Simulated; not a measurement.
Reactions of ClH3OSSi (`O[SiH](S)Cl`).

Calculated with an electronic-structure code (gas phase, PBE0-D4/def2-TZVP geometries, no zero-point term in ΔE). CCSD(T)/CBS adds triple-zeta CCSD(T) − MP2 to the extrapolated MP2 energy (def2 sets, frozen cores). This one scheme is used for every species. For Ge outer-core shells are correlated without core-valence functions, which leaves a few kJ/mol of doubt a bond. Scalar relativity is left out up to krypton. Each species was taken in one conformer, which may not be the lowest.

**Question.** Order these by ΔE at CCSD(T)/CBS, lowest first. (Estimate.)
A. `O[SiH](S)Cl` + `C=C[SiH](O)[GeH2][OH]` → `C=C[Si@H](O)[Si@@H](O)Cl` + `[OH][GeH2][SH]`
B. `O[SiH](S)Cl` + H₂S → `S[SiH](S)Cl` + H₂O
C. `O[SiH](S)Cl` + HCl → `O[SiH](Cl)Cl` + H₂S
D. `O[SiH](S)Cl` + `C=CCCCl` → `O[SiH](S)CCl` + `C=CCCl`
E. `O[SiH](S)Cl` + `NBN` → `N[SiH](S)Cl` + `NBO`
F. `O[SiH](S)Cl` + `[OH][GeH3]` → `O[SiH](Cl)[O][GeH3]` + H₂S
G. `O[SiH](S)Cl` + `O[SiH](O)S` → `O[SiH](O)S[SiH](O)Cl` + H₂S

**Answer.** F (-0.77 eV), C (-0.42 eV), G (-0.14 eV), E (+0.13 eV), A (+0.35 eV), B (+0.46 eV), D (+1.40 eV).

Largest T1 diagnostic: 0.012, for `C=C[SiH](O)[GeH2][OH]`.

Wall times of runs on species here: PBE0-D4/def2-TZVP vibrational analysis (14 runs), 0.8 s to 3 min each. They ran on 2 to 4 threads of various Arm Neoverse and Intel Xeon processors (where recorded). Some shared hosts; development build.
